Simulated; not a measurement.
Start from `[BH2][SnH]([CH3])[SiH3]` and change one atom or group to get `[BH2][SnH2][SiH3]`.

PBE0-D4/def2-TZVP geometries, multiplicity 1.

Elements past krypton have def2 core potentials.

```
                                      property  `[BH2][SnH]([CH3])[SiH3]`
         HOMO–LUMO gap (B3LYP/def2-TZVPP) / eV                       4.52
            LUMO energy (PBE0/def2-TZVPP) / eV                      -2.46
            HOMO energy (PBE0/def2-TZVPP) / eV                      -7.37
             LUMO energy (PBE/def2-TZVPP) / eV                      -3.40
size of the dipole moment (PBE/def2-TZVPP) / D                       0.73
       HOMO–LUMO gap (ωB97M-V/def2-TZVPP) / eV                       8.74
```

Give the same properties after the change, and the shifts. (Best estimate.)

The program gave:
```json
{"property": "HOMO–LUMO gap (B3LYP/def2-TZVPP) / eV", "`[BH2][SnH2][SiH3]`": "4.64", "shift": "0.12"}
{"property": "LUMO energy (PBE0/def2-TZVPP) / eV", "`[BH2][SnH2][SiH3]`": "-2.56", "shift": "-0.10"}
{"property": "HOMO energy (PBE0/def2-TZVPP) / eV", "`[BH2][SnH2][SiH3]`": "-7.59", "shift": "-0.22"}
{"property": "LUMO energy (PBE/def2-TZVPP) / eV", "`[BH2][SnH2][SiH3]`": "-3.51", "shift": "-0.11"}
{"property": "size of the dipole moment (PBE/def2-TZVPP) / D", "`[BH2][SnH2][SiH3]`": "0.41", "shift": "-0.32"}
{"property": "HOMO–LUMO gap (ωB97M-V/def2-TZVPP) / eV", "`[BH2][SnH2][SiH3]`": "8.88", "shift": "0.14"}
```

With PBE0 the HOMO falls by 0.22 eV and the LUMO falls by 0.10 eV, so the gap widens by about 0.12 eV. PBE moves the HOMO by -0.23 eV and ωB97M-V by -0.22 eV. Dipoles are sizes alone; their direction can turn.

B3LYP here is the variant with VWN-RPA as its local correlation; programs differ in this.

Wall times of runs on species here (10 to 13 atoms): PBE0-D4/def2-TZVPP single point (2 runs), 3.3 to 3.9 s each on 2 to 4 threads; B97M-V/def2-TZVPP single point, 13 s on 2 threads; wB97M-V/def2-TZVPP single point (2 runs), 11 to 15 s each on 2 to 4 threads; PBE0-D4/def2-TZVP relaxation (2 runs), 20 to 21 s each on 2 to 4 threads; PBE0-D4/def2-TZVP vibrational analysis, 2.3 min on 2 threads. They ran on Arm Neoverse V2 or Intel Xeon Platinum 8559C. The hosts were shared, and the program was a development build.
